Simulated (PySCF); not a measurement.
C3H9FOSi. Atoms are numbered in the order given.

```xyz
15

C     -0.9919    -1.1784     0.9772
C     -0.6974    -0.0952    -0.0419
C     -1.8902     0.7897    -0.3329
F     -0.3662    -0.7725    -1.2697
Si     0.9501     0.8172     0.2897
O      2.1480    -0.3304     0.1167
H     -1.8271    -1.8095     0.6295
H     -0.1101    -1.8190     1.1336
H     -1.2695    -0.7338     1.9460
H     -1.6687     1.5011    -1.1431
H     -2.1731     1.3640     0.5641
H     -2.7565     0.1779    -0.6367
H      1.0500     1.3572     1.6742
H      1.0609     1.9299    -0.7035
H      1.9815    -0.9097    -0.6404
```

The structure is a stationary point at r2SCAN-D4/def2-SVP. This is a generated structure with no PubChem entry under its InChIKey; it may be hypothetical. One conformer was computed; it need not be the lowest.

All values below come from PySCF with M06-2X/def2-TZVP.

Atomic charges (e):

```csv
atom,Mulliken,Löwdin,meta-Löwdin
C1,[?],-0.29,-0.34
C2,[?],-0.48,0.09
C3,[?],-0.29,-0.34
F4,[?],0.05,-0.37
Si5,0.48,0.24,0.90
O6,-0.56,-0.14,-0.76
H7,0.15,0.13,0.11
H8,0.16,0.13,0.12
H9,0.15,0.14,0.12
H10,0.16,0.13,0.12
H11,0.15,0.14,0.12
H12,0.15,0.13,0.11
H13,[?],-0.03,-0.11
H14,[?],-0.04,-0.13
H15,0.34,0.19,0.35
```

### Question
Some entries are withheld; supply them. (The exact figures need the calculation; the answer reports its results.)

### Answer

- C1, Mulliken: -0.41
- C2, Mulliken: 0.00
- C3, Mulliken: -0.43
- F4, Mulliken: -0.27
- H13, Mulliken: -0.03
- H14, Mulliken: -0.04

Computed Mayer and Wiberg (Löwdin basis) orders of the bonds:
| bond | Mayer | Wiberg |
|---|---|---|
| C1–C2 | 0.99 | 1.25 |
| C2–C3 | 0.97 | 1.26 |
| C2–F4 | 0.89 | 1.43 |
| C2–Si5 | 0.96 | 0.96 |
| Si5–O6 | 1.12 | 1.65 |
| C1–H7 | 0.96 | 0.89 |
| C1–H8 | 0.95 | 0.89 |
| C1–H9 | 0.95 | 0.89 |
| C3–H10 | 0.96 | 0.89 |
| C3–H11 | 0.95 | 0.89 |
| C3–H12 | 0.96 | 0.89 |
| Si5–H13 | 0.95 | 0.93 |
| Si5–H14 | 0.94 | 0.92 |
| O6–H15 | 0.86 | 1.01 |
